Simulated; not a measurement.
The numbers below are computed, except where a source is named.
Effect of the nuclear size on neutral nobelium, [Rn] 5f14 7s2. Code: a radial shooting solver on a logarithmic mesh with Libxc functionals. Model: Dirac Kohn-Sham, BLYP, spin-unpolarised, spherical densities, finite nucleus; Fermi nuclear charge, rms radius 5.9 fm. The rms radius is varied about that value; shifts are against it.

rms radius (fm)  total energy shift (eV)  density at nucleus (e/bohr^3)  1s1/2 shift (meV)  2s1/2 shift (meV)  5p1/2 shift (meV)  6s1/2 shift (meV)  6p1/2 shift (meV)  7s1/2 shift (meV)  7p1/2 (empty) shift (meV)
4.9551                              -291                      1.646e+07            -109000             -20500              -38.5              -71.6              -1.63              -2.88                       1.63
5.5863                             -98.1                      1.508e+07             -36600              -6910              -13.0              -24.1             -0.555             -0.969                      0.548
5.8989                                 0                       1.45e+07              0.000              0.000              0.000              0.000              0.000              0.000                      0.000
6.1938                              93.9                      1.399e+07              35000               6610               12.5               23.0              0.537              0.926                     -0.524
6.5655                               214                      1.341e+07              79900              15100               28.5               52.5               1.23               2.11                      -1.19

Slopes of the eigenvalues against <r^2> in GHz/fm^2, as finite differences over the two radii next to the reference (eigenvalue slopes, not the field-shift constants of lines): 1s1/2 2420000, 2s1/2 457000, 5p1/2 861, 6s1/2 1590, 6p1/2 36.9, 7s1/2 64.0, 7p1/2 (empty) -36.2.

Run times: 5 timed runs behind this needed 0.21 to 0.22 s of wall time each (median 0.22 s), on one thread (processor not recorded).
